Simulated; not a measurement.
C₇H₅Cl₃Ti⁺, that is Ti(C5H4CCH)Cl3 with one electron fewer. The state is a doublet with charge 1. Geometry PBE0-D4/def2-SVP, that of the neutral singlet; atoms count from 1.

```csv
atom,x (Å),y (Å),z (Å)
Ti1,0.3969,0.7113,1.1683
C2,0.0363,-0.4157,-0.8541
C3,1.1215,-0.5177,-1.7627
C4,2.0386,-0.6108,-2.5498
C5,-0.9090,0.6523,-0.7858
C6,-1.7657,0.4056,0.3031
C7,-1.3688,-0.8140,0.9140
C8,-0.2682,-1.3266,0.2011
H9,2.8587,-0.6886,-3.2400
H10,-0.9188,1.5221,-1.4385
H11,-2.5600,1.0624,0.6530
H12,-1.8078,-1.2483,1.8107
H13,0.2946,-2.2279,0.4318
Cl14,2.1309,-0.4485,1.8636
Cl15,-0.5569,1.4313,3.0178
Cl16,1.2779,2.5131,0.2676
```

Question: Estimate the Mulliken populations from the PBE0/def2-TZVP orbitals of the program.

Answer: 
```tsv
atom	charge (e)	spin (α − β)	d electrons
Ti1	0.57	0.02	2.42
C2	-0.03	0.26	–
C3	0.12	-0.03	–
C4	0.02	0.36	–
C5	-0.10	-0.04	–
C6	-0.05	0.14	–
C7	-0.03	0.14	–
C8	-0.12	-0.03	–
H9	0.25	-0.01	–
H10	0.22	0.00	–
H11	0.21	-0.01	–
H12	0.21	-0.01	–
H13	0.22	0.00	–
Cl14	-0.18	0.02	–
Cl15	-0.13	0.14	–
Cl16	-0.18	0.03	–
```
Mulliken values depend strongly on the basis.

Question: Where does the spin sit?

Answer: Summed by element: Ti 0.02, C 0.81, H -0.02, Cl 0.19, of 1 unpaired in all. Largest on single atoms: C4 0.36, C2 0.26, Cl15 0.14.

Question: And the Mayer bond orders between heavy atoms (over 0.3)?

Answer: Ti1–C5 0.31 (2.35 Å); Ti1–C8 0.32 (2.35 Å); Ti1–Cl14 1.28 (2.20 Å); Ti1–Cl15 1.28 (2.20 Å); Ti1–Cl16 1.27 (2.20 Å); C2–C3 1.40 (1.42 Å); C2–C5 1.10 (1.43 Å); C2–C8 1.09 (1.43 Å); C3–C4 2.43 (1.21 Å); C5–C6 1.35 (1.41 Å); C6–C7 1.09 (1.42 Å); C7–C8 1.35 (1.41 Å).
